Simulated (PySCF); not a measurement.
Run record: geometry optimisation, trans-PtCl2(CNMe)2 (`C[N+]#[C-]->[Pt]([Cl])([Cl])<-[C-]#[N+]C`).

Method: PBE0-D3(BJ)/def2-SVP geometry optimisation, gas phase, def2 core potentials past Kr (PySCF 2.14.0). Start geometry: GFN2-xTB. A driver script takes a list of jobs; this job's settings line and coordinates (Å) are shown.

Input:
```
{"job": {"xc": "PBE0", "basis": "def2-SVP", "d3": "d3bj", "grid": 1, "maxiter": 30, "shake": 0.03, "kind": "geom"}, "charge": 0, "multiplicity": 1}
Pt     0.058580    -0.076610     0.009370
Cl     2.296990     0.012110     0.008740
C     -0.077670     1.904970    -0.027440
N      0.085230     3.076680    -0.011840
C     -0.020220     4.437950    -0.035270
H      0.802170     4.830750    -0.627910
H      0.142200     4.813640     1.019160
H     -0.912380     4.837350    -0.421820
Cl    -2.325240    -0.010310     0.035590
C      0.004070    -1.918960     0.026420
N     -0.013770    -3.078580     0.026630
C      0.031890    -4.455160     0.027100
H     -0.105880    -4.792320    -1.049660
H     -0.909990    -4.808990     0.573240
H      0.911260    -4.848630     0.491680
```

Problem. What does the run print?

Solution. 
```
step   0  E = -1304.23943411  max force = 0.074669
step   1  E = -1304.25791957  max force = 0.011728
step   2  E = -1304.25988561  max force = 0.009228
step   3  E = -1304.26040997  max force = 0.004757
step   4  E = -1304.26071255  max force = 0.003663
step   5  E = -1304.26085441  max force = 0.001594
step   6  E = -1304.26089009  max force = 0.000762
step   7  E = -1304.26089852  max force = 0.000380
optimisation converged
```

Energies in Eh; «max force» is the largest Cartesian gradient component in Eh/bohr.

Problem. Give the first gradient maximum in eV/Å.

Solution. With 1 Eh/bohr = 51.422 eV/Å, 3.840 eV/Å.

Problem. How much energy does the optimisation release, in eV?

Solution. E(step 0) − E(last step) = 0.021464 Eh, which is 0.584 eV.

In short: final energy -1304.26090 Eh after 7 steps; dipole 0.05 D.

The run took 2.4 min wall on one thread of an Arm Neoverse V2, shared host with 96 logical CPUs at a one-minute load of 51, and the process peaked at 0.79 GiB of memory.
Labels such as C1 count atoms from 1, the log's own numbers from 0.
